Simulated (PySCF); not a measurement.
Intended: H2FNSe, singlet, geometry from GFN2-xTB, PySCF with PBE0/6-31G, IEF-PCM(water).

Input for PySCF:
```python
from pyscf import gto, scf, dft, solvent

mol = gto.Mole()
mol.atom = '''
    Se    0.05217282   -0.03863285    0.42023329
    F     0.15551170    1.45928843   -0.70013308
    N    -0.33136886   -1.28879333   -0.76628674
    H     0.39303948   -1.54177508   -1.42626823
    H    -1.24693869   -1.25675054   -1.19645873
'''
mol.basis = '6-31g'
mol.verbose = 3
mol.build()

mf = dft.RKS(mol)
mf.xc = 'pbe0'
mf = mf.PCM()
mf.with_solvent.method = 'IEF-PCM'
mf.with_solvent.eps = 1.78
mf.kernel()
```

It wrote (shortened):

```
WARN: PCM is an experimental feature. It is still in testing.
Features and APIs may be changed in the future.

converged SCF energy = -2556.47131225467
```

Problem. Find the mistake and give the fix.

Solution. The optical dielectric constant of water was typed for the static one. The run ends without an error, but with the wrong result: -2556.47131 Eh against -2556.47963 Eh for the correct input (5.22 kcal/mol). Mend: 78.3553.
```diff
 mf.with_solvent.method = 'IEF-PCM'
-mf.with_solvent.eps = 1.78
+mf.with_solvent.eps = 78.3553
 mf.kernel()
```
